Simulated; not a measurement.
Isolated molecules relaxed with PBE0-D4/def2-TZVP; ΔE leaves out vibrations. CBS: MP2 limit from def2 TZ/QZ plus the TZ coupled-cluster correction, frozen cores. Functionals use def2-TZVPP. Elements past krypton have def2 core potentials. For Sn outer-core shells are correlated without core-valence functions, which leaves a few kJ/mol of doubt a bond. One conformer a species, not always the lowest.

`O=C=N[Si](F)(Cl)Cl` + `C[O][SnH3]` → `CO[Si](F)(Cl)Cl` + `O=C=[N][SnH3]`  (redistribution)

`O=C=N[Si](F)(Cl)Cl`:

```xyz
7

O    -1.621   -2.290   -1.067
C    -0.990   -1.347   -0.836
N    -0.337   -0.358   -0.651
Si    0.511    0.729    0.306
F     1.071    1.855   -0.638
Cl   -0.702    1.586    1.670
Cl    2.067   -0.174    1.215
```

`C[O][SnH3]`:

Z-matrix (Å, degrees):
```
C
O 1 1.402
H 1 1.100 2 112.6
H 1 1.094 2 108.4 3 118.9
H 1 1.100 2 112.6 3 -122.2
Sn 2 1.967 1 119.0 3 61.1
H 6 1.709 2 107.4 1 -59.6
H 6 1.698 2 103.8 1 -180.0
H 6 1.709 2 107.4 1 59.7
```

`CO[Si](F)(Cl)Cl`:

```xyz
9

C     0.507   -0.880    1.011
O     0.749    0.002   -0.072
Si   -0.354    0.749   -0.965
F    -1.199   -0.289   -1.808
Cl    0.601    1.981   -2.237
Cl   -1.676    1.769    0.185
H     1.470   -1.127    1.455
H     0.027   -1.798    0.663
H    -0.125   -0.407    1.768
```

`O=C=[N][SnH3]`:

Cartesian coordinates in Å:
```
O -0.350 -1.102 -2.815
C -0.044 -0.489 -1.868
N 0.310 0.182 -0.939
Sn 0.059 0.321 1.063
H 1.623 0.567 1.676
H -0.959 1.661 1.299
H -0.638 -1.141 1.584
```

| level | ΔE (kcal/mol) |
| --- | --- |
| PBE | -10.5 |
| CCSD(T)/def2-TZVPP | -13.6 |

Question: What does CCSD(T)/CBS give? (An estimate is asked.)

Answer: The calculation gave: -12.7 kcal/mol. The listed levels differ from it by 2.2, -0.9 kcal/mol.

Largest T1 diagnostic among the species: 0.016.

In def2-TZVPP, CCSD(T) changes the Hartree–Fock value by +2.1 kcal/mol (the triples alone add +0.4 kcal/mol) and MP2 changes it by +2.3 kcal/mol. Leaving LDA and LC-ωPBE aside and taking each functional with its dispersion term where it has one, the values, not all of them listed here, spread over 3.6 kcal/mol, from BHLYP-D4 to revPBE-D4. From BLYP to BHLYP (50 % exact exchange), in def2-TZVPP and without D4, ΔE moves by −3.0 kcal/mol.

CCSD(T)/CBS has its own doubt, a few kJ/mol and more with outer-core shells, so smaller differences from it don't rank the levels.

Wall times of runs on species here (7 to 9 atoms): LC-wPBE/def2-TZVPP single point, 1.3 s on 4 threads; revPBE-D4/def2-TZVPP single point (4 runs), 1 to 2.6 s each on 2 to 4 threads; PBE0-D4/def2-TZVPP single point (4 runs), 1.3 to 4.7 s each on 2 to 4 threads; BHLYP-D4/def2-TZVPP single point (4 runs), 1.4 to 6 s each on 2 to 4 threads; CCSD(T)/def2-TZVPP single point (4 runs), 46 s to 2.9 min each on 2 to 4 threads; PBE0-D4/def2-TZVP vibrational analysis (4 runs), 49 s to 2.6 min each on 2 to 4 threads. The processor was Arm Neoverse V2 (where recorded). Some hosts were shared, so the times are rough. The program was a development build.
